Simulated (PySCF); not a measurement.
# Choosing a basis for TDDFT

C₂H₉BN (charge +1).
SMILES: `CB(C)[NH3+]`

TDDFT with PBE0 (PySCF), vertical singlets, core orbitals frozen in the response, spherical d and f functions. Geometry: PBE0-D3(BJ)/def2-SVP; no solvent, vibrations or thermal averaging.

```
      basis  functions  diffuse  S1 (eV)  S2 (eV)  S3 (eV)  S4 (eV)  S5 (eV)  LUMO (eV)  α (au)
     6-31G*         74       no     6.57     7.55     8.15     8.48     9.15      -5.85    38.2
    6-31+G*         90      yes     6.58     7.55     8.14     8.25     8.47      -5.92    41.0
   def2-SVP        101       no     6.59     7.48     8.07     8.40     8.84      -5.95    39.2
  def2-SVPD        152      yes     6.56     7.45     8.05     8.35     8.44      -6.01    44.2
aug-cc-pVDZ        173      yes     6.54     7.46     8.06     8.22     8.36      -5.98    44.9
  def2-TZVP        178       no     6.57     7.50     8.10     8.38     8.44      -5.95    43.4
 def2-TZVPD        229      yes     6.56     7.48     8.08     8.26     8.39      -5.97    44.7
```

Q: Compare the sets with the largest diffuse one.

A: States are compared by their number. Against the largest diffuse basis here (def2-TZVPD, itself not a converged limit), sets without diffuse functions differ by up to 0.03 eV in S1 and 0.76 eV in S5; the smaller diffuse sets differ by up to 0.02 and 0.08 eV. State by state, the largest deviation of a set without diffuse functions is S1 0.03, S2 0.07, S3 0.06, S4 0.22, S5 0.76 eV. The same number needn't mean the same state in each row. Against def2-TZVPD the polarisability deviates by -14% in 6-31G*, -8% in 6-31+G*, -12% in def2-SVP, -1% in def2-SVPD, 0% in aug-cc-pVDZ, -3% in def2-TZVP. A single + in a Pople set puts diffuse functions on heavy atoms only.

Wall time of the runs with 13 atoms in the input: TDDFT PBE0/6-31G*, 5.7 s; TDDFT PBE0/6-31+G*, 6 s; TDDFT PBE0/def2-SVP, 7.9 s; TDDFT PBE0/aug-cc-pVDZ, 14 s; TDDFT PBE0/def2-TZVP, 18 s; TDDFT PBE0/def2-TZVPD, 20 s; TDDFT PBE0/def2-SVPD, 69 s. They ran on one thread (processor not recorded). The times give a sense of scale, and aren't a controlled comparison.
